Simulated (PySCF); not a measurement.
C₅H₇BF₂S.
SMILES with atom numbers: `[F:1][B:2]([F:3])[C@@H:4]1[CH2:5][CH2:6][C:7](=[S:8])[CH2:9]1` (hydrogens: H10 on C4; H11, H12 on C5; H13, H14 on C6; H15, H16 on C9)

Computed by this run: PBE0-D3(BJ)/def2-SVP geometry optimisation, gas phase (PySCF); density fitting, grid level 1; the optimiser is geomeTRIC in internal coordinates, started from a GFN2-xTB structure.

Step 0: E = -22220.1967 eV
```
atom  x, y, z in Å  |  force x, y, z in eV/Å
F1      3.1505   -0.1311    1.2375    0.066   0.104   0.427
B2      2.2145   -0.2731    0.3240   -0.342   0.126   0.191
F3      2.6548   -0.7283   -0.8306   -0.241  -0.077  -0.416
C4      0.6904    0.0758    0.5682    0.325  -0.219  -0.449
C5     -0.2678   -1.1149    0.3422    0.029   0.459   0.165
C6     -1.6322   -0.4533    0.1487    0.537  -0.305  -0.074
C7     -1.3313    0.8616   -0.4942   -0.343   0.312  -0.214
S8     -2.4171    1.8540   -1.1652   -0.173   0.161  -0.104
C9      0.1407    1.1225   -0.4240    0.302  -0.356   0.494
H10     0.5352    0.4519    1.5836    0.089   0.083   0.293
H11    -0.2532   -1.8132    1.1767    0.026  -0.348   0.225
H12     0.0196   -1.6488   -0.5647    0.088  -0.256  -0.299
H13    -2.1100   -0.2628    1.1145   -0.177   0.084   0.293
H14    -2.3282   -1.0458   -0.4449   -0.302  -0.111  -0.139
H15     0.3615    2.1499   -0.1359    0.028   0.356  -0.034
H16     0.5651    0.9648   -1.4206    0.088  -0.015  -0.360
```

Task: Estimate the geometry and energy of step 1. (The exact step hangs on the optimiser's Hessian estimate; all steps are aligned on step 0, rigid shifts and turns removed.)

Result: E = -22220.2433 eV, largest force 0.151 eV/Å
```
atom  x, y, z in Å  |  force x, y, z in eV/Å
F1      3.1234   -0.1532    1.2862   -0.008  -0.042  -0.092
B2      2.2025   -0.2587    0.3446   -0.035  -0.036  -0.077
F3      2.6060   -0.6663   -0.8494    0.070   0.023   0.132
C4      0.6942    0.0739    0.5730   -0.056   0.074   0.089
C5     -0.2549   -1.1197    0.3390    0.037  -0.091  -0.001
C6     -1.6183   -0.4603    0.1481   -0.093   0.021   0.000
C7     -1.3354    0.8715   -0.5006    0.052  -0.040   0.032
S8     -2.4235    1.8728   -1.1600   -0.023   0.013  -0.013
C9      0.1536    1.1120   -0.4255    0.016   0.079  -0.040
H10     0.5424    0.4516    1.5996    0.012  -0.019  -0.039
H11    -0.2393   -1.8485    1.1637    0.008   0.020  -0.028
H12     0.0347   -1.6585   -0.5804    0.006   0.033   0.029
H13    -2.0891   -0.2512    1.1276    0.017  -0.010  -0.036
H14    -2.3504   -1.0438   -0.4293    0.009  -0.004   0.018
H15     0.3856    2.1596   -0.1828   -0.004  -0.017  -0.015
H16     0.5611    0.9275   -1.4386   -0.009  -0.005   0.042
```

The energy changes by -0.0466 eV. The first-order estimate −F·Δx gives -0.1060 eV and the mean of the old and new forces, exact on a quadratic surface, -0.0466 eV. The step makes an angle of 66° with the force vector and moves no atom by more than 0.081 Å.

The cost below is that of the whole optimisation. The run took 2.6 min of wall time on an Arm Neoverse V1 with one thread (shared host).
